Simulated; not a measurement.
The curium ion Cm0.125+, configuration [Hg] 5f7 6p(1/2: 2, 3/2: 3.875) 6d1 7s2 (fractional occupations, a model configuration).

All-electron calculation, Dirac Kohn-Sham, PBE, spin-unpolarised, spherical densities, point nucleus; open shells fill j = l - 1/2 first. Program: a radial shooting solver on a logarithmic mesh with Libxc functionals.

Energy parts (hartree):
| part | energy |
|---|---|
| total | -31366.4369 |
| kinetic | 39504.7546 |
| electron-nucleus | -81960.9091 |
| Hartree | 11608.2648 |
| exchange-correlation | -518.5472 |

Orbitals (lengths in bohr, moments of r in powers of bohr; r(max) is where P^2 peaks; r(90%) holds 90 % of the orbital's charge):
orbital   occ.  eigenvalue (hartree)    r(max)   <1/r>  r(90%)
1s1/2        2             -4727.543  0.007484   133.4  0.0238
2s1/2        2             -897.5019   0.04538   34.02  0.0839
2p1/2        2             -866.2167   0.03200   33.86  0.0724
2p3/2        4             -691.8549   0.04148   23.94  0.0868
3s1/2        2             -229.7242    0.1284   12.30   0.204
3p1/2        2             -215.5756    0.1186   12.17   0.196
3p3/2        4             -174.9448    0.1373   9.546   0.223
3d3/2        4             -153.0719    0.1053   9.450   0.199
3d5/2        6             -145.0443    0.1102   8.946   0.206
4s1/2        2             -60.08544    0.2853   5.272   0.427
4p1/2        2             -53.64471    0.2809   5.152   0.429
4p3/2        4             -42.82419    0.3167   4.251   0.482
4d3/2        4             -32.73639    0.3038   4.075   0.486
4d5/2        6             -30.77863    0.3139   3.898   0.502
4f5/2        6             -17.49723    0.2643   3.647   0.501
4f7/2        8             -16.96869    0.2686   3.580   0.509
5s1/2        2             -13.69618    0.5861   2.368   0.865
5p1/2        2             -11.11998    0.6006   2.253   0.903
5p3/2        4              -8.42809    0.6733   1.914    1.02
5d3/2        4              -4.68154    0.7193   1.694    1.15
5d5/2        6              -4.28020    0.7425   1.625    1.19
5f5/2        6              -0.29538    0.9114   1.101    1.96
5f7/2        1              -0.24454    0.9298   1.068    2.04
6s1/2        2              -2.07398     1.235  0.9962    1.92
6p1/2        2              -1.31415     1.341  0.8825    2.17
6p3/2    3.875              -0.87892     1.544  0.7348    2.55
6d3/2        1              -0.11384     2.167  0.4389    4.77
6d5/2        0              -0.09212     2.312  0.4047    5.22
7s1/2        2              -0.19068     3.229  0.3320    5.54

The highest occupied level is 6d3/2 at -3.098 eV. Summed over all electrons, <r^2> = 94.55 bohr^2, which gives a Langevin (diamagnetic) susceptibility term of -74.9 x 10^-6 cm^3/mol.

Run time: the calculation behind this needed 0.33 s of wall time on one thread (processor not recorded).
